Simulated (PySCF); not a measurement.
Choosing a molecule for a target property.

Species are written as SMILES; each is one conformer at its optimised geometry, gas phase, non-relativistic unless stated; the electronic structure was computed with PySCF and density fitting.

The conformers computed, where there is a choice (atom-mapped SMILES and torsion angles):
- `[F:1][CH2:2][C@:3]1([Cl:4])[CH:5]=[CH:6][SiH2:7]1`: F1–C2–C3–Cl4 -81°
- `[CH2:1]=[CH:2][CH2:3][Si@@H:4]([NH2:5])[O:6][CH3:7]`: C1–C2–C3–Si4 106°, C2–C3–Si4–N5 60°, C3–Si4–O6–C7 -175°, H–N5–Si4–C3 168°, H–N5–Si4–C3 -54°
- `[CH2:1]=[CH:2][Si@@H:3]([OH:4])[N:5]([CH3:6])[CH3:7]`: C1–C2–Si3–O4 -62°, C2–Si3–N5–C6 -167°, H–O4–Si3–C2 57°
- `[OH:1][SiH2:2][NH:3][CH:4]1[CH2:5][CH2:6][CH2:7]1`: O1–Si2–N3–C4 -52°, Si2–N3–C4–C5 162°, H–O1–Si2–N3 -51°

Question: Wanted: electronic spatial extent ⟨r²⟩ about the centre of nuclear charge above 1250 bohr² (PBE0/def2-SVPD) and HOMO energy below -6.6 eV (PBE0/def2-SVPD), at GFN2-xTB geometries. Which candidate meets both?
A. `C=C[Si@@H](O)N(C)C`
B. `FC[C@]1(Cl)C=C[SiH2]1`
C. `O[SiH2]NC1CCC1`
D. `C=CC[Si@@H](N)OC`

Answer: D. Computed values:
```csv
species,electronic spatial extent ⟨r²⟩ about the centre of nuclear charge,HOMO energy
FC[C@]1(Cl)C=C[SiH2]1,1027 bohr²,-7.87 eV
C=C[Si@@H](O)N(C)C,1039 bohr²,-6.40 eV
O[SiH2]NC1CCC1,1224 bohr²,-6.77 eV
C=CC[Si@@H](N)OC,1271 bohr²,-6.94 eV
```

Question: Wanted: HOMO–LUMO gap below 6.8 eV (PBE0/def2-SVPD) and lowest singlet excitation below 5 eV (TDDFT PBE0/def2-SVPD), at GFN2-xTB geometries. Which candidate meets both?
A. `C=C1[SiH2][C@@H](Cl)[C@H]1F`
B. `FC[C@]1(Cl)C=C[SiH2]1`
C. `C=C[Si@@H](O)N(C)C`
D. `[Si@@H](N)(CC=C)OC`

Answer: C. Computed values:
| species | HOMO–LUMO gap | lowest singlet excitation |
| --- | --- | --- |
| C=C[Si@@H](O)N(C)C | 5.79 eV | 4.68 eV |
| C=C1[SiH2][C@@H](Cl)[C@H]1F | 6.66 eV | 5.41 eV |
| FC[C@]1(Cl)C=C[SiH2]1 | 6.95 eV | 5.58 eV |
| [Si@@H](N)(CC=C)OC | 7.13 eV | 6.21 eV |

Cost: 5 timed runs behind this (TDDFT PBE0/def2-SVPD; inputs of 13 to 18 atoms) needed 33 s to 1.8 min of wall time each (median 64 s), on one thread of Arm Neoverse N1 or Arm Neoverse V2. The hosts were shared with other jobs.
